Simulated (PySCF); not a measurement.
BAt⁺: from constants to spectrum

UHF-CCSD(T) constants of BAt⁺, ²Σ⁺ (doublet), unpaired electrons σ ↑ (PySCF, scalar-relativistic core potentials, basis sets B def2-SVPD, At def2-SVPD with ECP60; masses 11.0093 and 209.9871 u):

* ωe: 716.2 cm⁻¹
* ωexe: 4.52 cm⁻¹
* Be: 0.37526 cm⁻¹
* αe: 0.00269 cm⁻¹
* D (centrifugal): 4.12e-07 cm⁻¹

Q: Give the vibrational terms G(v) and spacings up to v = 6.

A: G(v) = ωe(v+½) − ωexe(v+½)².

| v | G(v) (cm⁻¹) | G(v) − G(v−1) | Bv (cm⁻¹) |
| --- | --- | --- | --- |
| 0 | 357 |  | 0.3739 |
| 1 | 1064 | 707 | 0.3712 |
| 2 | 1762 | 698 | 0.3685 |
| 3 | 2451 | 689 | 0.3658 |
| 4 | 3131 | 680 | 0.3632 |
| 5 | 3802 | 671 | 0.3605 |
| 6 | 4464 | 662 | 0.3578 |

Correlated steps freeze 5 core orbitals. These are scalar-relativistic numbers at best; spin–orbit coupling would shift them, the dissociation energy most. The state was picked by a PBE0 search and need not be the measured ground state.
